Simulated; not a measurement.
`CO[SiH2][AlH][CH3]` + CH₃SH → `CO[SiH2]SC` + `[CH3][AlH2]`  (cleavage of the Si–Al bond)

Gas-phase electronic energies from the program, PBE0-D4/def2-TZVP geometries. CCSD(T)/CBS adds triple-zeta CCSD(T) − MP2 to the extrapolated MP2 energy (def2 sets, frozen cores). This one scheme is used for every species. Functionals use def2-TZVPP. B3LYP here is the variant with VWN-RPA as its local correlation; programs differ in this. Each species was taken in one conformer, which may not be the lowest.

```
             level  ΔE (kJ/mol)
          B3LYP-D4        -78.8
            r2SCAN        -78.7
     HF/def2-TZVPP        -82.8
    MP2/def2-TZVPP        -89.2
SCS-MP2/def2-TZVPP        -85.6
CCSD(T)/def2-TZVPP        -76.8
    MP2/def2-QZVPP        -91.2
     MP2/CBS(def2)        -92.5
```

Question: What does CCSD(T)/CBS give? (Best estimate.)

Answer: Computed: -80.2 kJ/mol. The listed levels differ from it by 1.4, 1.5, -2.6, -9.0, -5.4, 3.4, -11.0, -12.3 kJ/mol.

Largest T1 diagnostic among the species: 0.011.

From PBE to PBE0 (25 % exact exchange), in def2-TZVPP and without D4, ΔE moves by −4.3 kJ/mol. The D4 term adds −4.9 kJ/mol with B3LYP and −2.4 kJ/mol with PBE0; it sums over pairs of atoms, weighted by their polarisabilities, and B3LYP, whose exchange is more repulsive, gets the larger term.

CCSD(T)/CBS has its own doubt, a few kJ/mol and more with outer-core shells, so smaller differences from it don't rank the levels.

Wall-clock times of runs on species here (6 to 14 atoms): PBE0-D4/def2-TZVPP single point (4 runs), 0.35 to 12 s each on 2 to 4 threads, plus one NVIDIA H100 GPU for one of the runs; CCSD(T)/def2-QZVPP single point (2 runs), 14 s to 6.2 min each on 2 to 4 threads. They ran on various AMD EPYC, Arm Neoverse and Intel Xeon processors (where recorded). Some hosts and some GPUs were shared, so the times are rough. The program was a development build.
